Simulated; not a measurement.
`[SiH3][O][AlH][O][SiH3]`. Total charge 0; spin multiplicity 1.

```xyz
12

Si   -0.754   -2.011   -1.483
O    -0.256   -0.463   -1.522
Al    0.262    1.070   -1.083
O     0.496    1.440    0.536
Si    0.591    1.345    2.157
H    -1.927   -2.184   -2.378
H     0.342   -2.904   -1.943
H    -1.143   -2.404   -0.101
H     0.526    2.153   -2.181
H     1.902    1.874    2.615
H    -0.497    2.149    2.773
H     0.459   -0.066    2.611
```

**Question.** What are the harmonic wavenumbers in cm⁻¹ at PBE0-D4/def2-TZVP (finite differences of forces, unscaled)? (An estimate is asked.)

**Answer.** The calculation gave: 16, 18, 23, 53, 79, 109, 270, 491, 503, 587, 702, 733, 735, 737, 737, 954, 957, 957, 958, 979, 996, 1140, 1144, 2008, 2210, 2214, 2220, 2220, 2222, 2224.

**Question.** Is this a minimum?

**Answer.** Yes, all 30 modes are real.

**Question.** Give the ideal-gas thermochemistry at 298.15 K and 1 bar (rigid rotor, harmonic oscillator; point group C2, symmetry number 2).

**Answer.** Zero-point energy 174.6 kJ/mol; H(298) − E = 202.7 kJ/mol; entropy 441.3 J/(mol·K), of which translation 168.8, rotation 114.5, vibration 158.0; G(298) − E = 71.1 kJ/mol. Modes under 100 cm⁻¹ are hindered rotations or soft bends, so the harmonic entropy is rough.

**Question.** And at 400, 500, 600, 800 and 1000 K?

**Answer.** 
| T (K) | H − E (kJ/mol) | S (J/mol/K) | G − E (kJ/mol) |
| --- | --- | --- | --- |
| 400 | 217.7 | 484.3 | 23.9 |
| 500 | 234.7 | 522.1 | -26.4 |
| 600 | 253.4 | 556.3 | -80.4 |
| 800 | 295.1 | 616.1 | -197.8 |
| 1000 | 340.8 | 667.0 | -326.2 |

Wall-clock times of runs on this molecule (12 atoms): PBE0-D4/def2-TZVP relaxation, 3 min; PBE0-D4/def2-TZVP vibrational analysis, 3 min. They ran on 4 threads (processor not recorded). The program was a development build.
